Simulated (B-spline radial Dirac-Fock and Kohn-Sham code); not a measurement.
**The M5-N45N45 Auger spectrum of U³⁺**

System: uranium as U³⁺, configuration 1s2 2s2 2p6 3s2 3p6 3d10 4s2 4p6 4d10 4f14 5s2 5p6 5d10 5f3 6s2 6p6.

The computed values come from a radial atomic solver: multi-electron Dirac-Fock with separately optimised hole states, Breit and Lamb-shift corrections added in first order. The two-hole levels come from diagonalising the Coulomb interaction among the jj configurations; intensities are independent-particle Coulomb rates. Kinetic energies are from the vacuum level. Correlation energy is missing from these numbers. Open outer shells are spectators and are not coupled to the holes.

```
kinetic energy (eV)  J  leading jj holes (weight)  leading LS term (weight)  intensity (%)
             1904.1  0                N4N4 (0.99)                ³P0 (0.51)            0.2
             1916.0  2                N4N4 (1.00)                ³F2 (0.61)            0.6
             1953.6  4                N4N5 (0.99)                ¹G4 (0.86)           21.5
             1954.5  1                N4N5 (1.00)                ³P1 (1.00)            6.3
             1956.5  2                N4N5 (1.00)                ³P2 (0.51)            9.9
             1961.2  3                N4N5 (1.00)                ³F3 (1.00)           10.3
             1988.6  0                N5N5 (0.99)                ¹S0 (0.51)            5.5
             1998.4  2                N5N5 (1.00)                ¹D2 (0.49)           18.9
             2002.6  4                N5N5 (0.99)                ³F4 (0.86)           26.7
```

The strongest line, by its leading LS label ³F4, lies at 2002.6 eV. The mean weight of the leading component is 1.00 in jj and 0.70 in LS coupling, so jj labels describe these levels better.
